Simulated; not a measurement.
Program: an electronic-structure code.

input.yaml

```yaml
crystal:
  lattice:
    - [8.46, 0.0, 0.0]
    - [0.0, 8.46, 0.0]
    - [0.0, 0.0, 8.46]
  atoms:
    - { symbol: Na, position: [0.00540644, 0.00041352, 0.01717736] }
    - { symbol: Na, position: [0.482203, 0.00025527, -0.01012128] }
    - { symbol: Na, position: [-0.00558437, 0.50016494, 0.01125555] }
    - { symbol: Na, position: [0.00498697, 0.00039109, 0.48282049] }
    - { symbol: Na, position: [0.26839754, 0.26084685, 0.2503316] }
    - { symbol: Na, position: [0.5109879, 0.50010085, -0.01186912] }
    - { symbol: Na, position: [0.48209979, 0.00025431, 0.51059594] }
    - { symbol: Na, position: [0.74382159, 0.23459564, 0.25046286] }
    - { symbol: Na, position: [-0.00564638, 0.50016029, 0.48910393] }
    - { symbol: Na, position: [0.26834357, 0.73946885, 0.25033321] }
    - { symbol: Na, position: [0.23781309, 0.26062263, 0.75012128] }
    - { symbol: Na, position: [0.51099209, 0.50009769, 0.51234379] }
    - { symbol: Na, position: [0.74352274, 0.76534672, 0.25048649] }
    - { symbol: Na, position: [0.75614998, 0.23883226, 0.75016802] }
    - { symbol: Na, position: [0.23782598, 0.73977148, 0.75012409] }
    - { symbol: Na, position: [0.75606942, 0.76143581, 0.75017153] }
    - { symbol: H, position: [0.87342517, 3.149e-05, 0.24972345] }
basis:
  ecutwfc: 420.0
kpoints:
  mp_grid: { grid: [2, 2, 2] }
hamiltonian:
  xc: pbe
scf:
  occupations: { method: gaussian, width: 0.15 }
  lower_state_search: "off"
  max_iter: 2
neb:
  images: 3
  f_tol: 0.05
  max_iterations: 8
  order_check: false
  spring: 50.0
  optimiser: fire
  final_atoms:
    - { symbol: Na, position: [0.01238691, -0.00061479, -0.01910127] }
    - { symbol: Na, position: [0.48846858, -0.00061603, -0.01895857] }
    - { symbol: Na, position: [0.01308298, 0.49968265, 0.01211719] }
    - { symbol: Na, position: [-0.01768987, -0.0004686, 0.5061633] }
    - { symbol: Na, position: [0.2501917, 0.23710846, 0.25773635] }
    - { symbol: Na, position: [0.48751042, 0.49968293, 0.01212254] }
    - { symbol: Na, position: [0.51831346, -0.00045063, 0.5062902] }
    - { symbol: Na, position: [0.75033168, 0.23235181, 0.24290192] }
    - { symbol: Na, position: [-0.01197511, 0.49970218, 0.49241802] }
    - { symbol: Na, position: [0.25018425, 0.76196866, 0.25769593] }
    - { symbol: Na, position: [0.25023789, 0.26123542, 0.73696235] }
    - { symbol: Na, position: [0.51263575, 0.49969565, 0.49237088] }
    - { symbol: Na, position: [0.75035029, 0.76673448, 0.24304005] }
    - { symbol: Na, position: [0.75045258, 0.26138788, 0.76900873] }
    - { symbol: Na, position: [0.25023709, 0.73794447, 0.73694158] }
    - { symbol: Na, position: [0.75045256, 0.73751258, 0.7691329] }
    - { symbol: H, position: [0.75016259, -0.00053213, 0.37411237] }
```

Command:

```bash
$ dft run input.yaml --threads 2 --pin off --max-ram 5120MiB --backend cpu --events-out ev --progress --plain --runs-dir out
```

Problem. What does the program answer?

Solution. No converged result was reached.

```
[...]
Error: did not converge after 2 iterations: dr2 = 8.37e-3 (threshold 1.00e-7), under the density mixer `msr1`, which `scf.mixing.algorithm: auto` chose by the deck's other keys (type `scf.mixing.algorithm: msr1` to keep it); raise `scf.max_iter`, which need not help a stalled SCF, or adjust the mixing (`scf.mixing`) or, under a smearing, its width (`scf.occupations.width`, in either direction: another width is another result); this run sums exchange and correlation on more points than the dense …
```

The run behind this (17 atoms in its input, 2 SCF iterations) lasted 2.4 s of wall time on 2 threads of Intel Xeon Platinum 8488C (Sapphire Rapids), with a peak memory of 0.99 GiB. The host was shared, so the time is rough. The program was a development build.
